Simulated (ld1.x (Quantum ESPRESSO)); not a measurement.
**Zr ultrasoft: all-electron and pseudo phase curves**

| Item | Value |
| --- | --- |
| Element | Zr |
| Generator | ld1.x (Quantum ESPRESSO) 7.5 |
| Type | ultrasoft |
| Functional | PBE |
| Relativity | scalar-relativistic |
| Frozen core | [Ar] 3d10 4s2 |
| Valence charge | 10 |
| Reference configuration | 4p6 4d2 5s0 5p0 (charge +2) |
| Partial waves | 5s (bound, empty): rcut 2.55, rcutus 3.35 bohr; 5s channel at 4.05 Ry: rcut 2.55, rcutus 3.35 bohr; 4p (bound): rcut 2.00, rcutus 2.60 bohr; 5p (bound, empty): rcut 2.00, rcutus 2.60 bohr; 4d (bound): rcut 3.00, rcutus 3.25 bohr; 4d channel at 2.1 Ry: rcut 3.00, rcutus 3.25 bohr |
| Local potential | all-electron potential smoothed inside 3.35 bohr (lloc = -2) |
| Core correction | a·sin(br)/r model core inside 1.25 bohr |
| Augmentation charge | built from norm-conserving waves at rcut, not smoothed further |

The phase is arctan(r·u′/u) with u = r·R(r), unwrapped; energies in Ry, scanned from -5 to 5 Ry. A pole is an energy at which the radial function vanishes at the test radius. The pseudo phase is shifted by a multiple of π to meet the all-electron one at the reference energy, and phase errors are pseudo minus all-electron; the curves can meet again beyond the range given. Levels narrower than the energy grid can be missing from the lists of poles.

| channel | radius (bohr) | reference energy (Ry) | poles, all-electron | poles, pseudo | unbroken range about the reference energy with phases within 0.05 rad | phase error 1 Ry above the reference energy (rad) |
| --- | --- | --- | --- | --- | --- | --- |
| s | 3.64 | -1.18 | -0.41, 4.06 | -0.40, 4.39 | below 0.9 | +0.004 |
| p | 3.64 | -0.86 | -3.44, 0.33, 4.95 | -3.44, 1.03, 2.65 | not even at the reference energy | +0.202 |
| d | 3.64 | -1.27 | -1.14, 1.78 | -1.11 | -1.3 to -1.1 | +0.322 |

A Bessel basis up to 400 Ry misses an occupied level by 0.80 Ry, so cutoffs and ghosts were not judged.

Phases in the d channel:

```
E (Ry)  all-electron  pseudo
 -5.00         1.435   1.440
 -4.74         1.430   1.437
 -4.48         1.425   1.433
 -4.22         1.419   1.428
 -3.96         1.413   1.423
 -3.70         1.405   1.417
 -3.44         1.397   1.410
 -3.18         1.386   1.403
 -2.92         1.374   1.393
 -2.66         1.358   1.382
 -2.40         1.337   1.367
 -2.14         1.307   1.346
 -1.88         1.257   1.309
 -1.62         1.135   1.217
 -1.36        -0.091   0.088
 -1.10        -1.618  -1.576
 -0.84        -1.779  -1.687
 -0.58        -1.892  -1.733
 -0.32        -2.050  -1.765
 -0.06        -2.395  -1.795
  0.20        -3.302  -1.825
  0.46        -4.115  -1.861
  0.72        -4.410  -1.903
  0.98        -4.542  -1.958
  1.24        -4.618  -2.033
  1.50        -4.669  -2.142
  1.76        -4.709  -2.310
  2.02        -4.743  -2.585
  2.28        -4.776  -3.015
  2.54        -4.811  -3.514
  2.80        -4.853  -3.894
  3.06        -4.910  -4.129
  3.32        -5.002  -4.274
  3.58        -5.194  -4.369
  3.84        -5.785  -4.435
  4.10        -6.981  -4.483
  4.36        -7.447  -4.520
  4.62        -7.608  -4.549
  4.88        -7.688  -4.573
```

Cost: the calculation behind this took 2 s on one thread (processor not recorded).
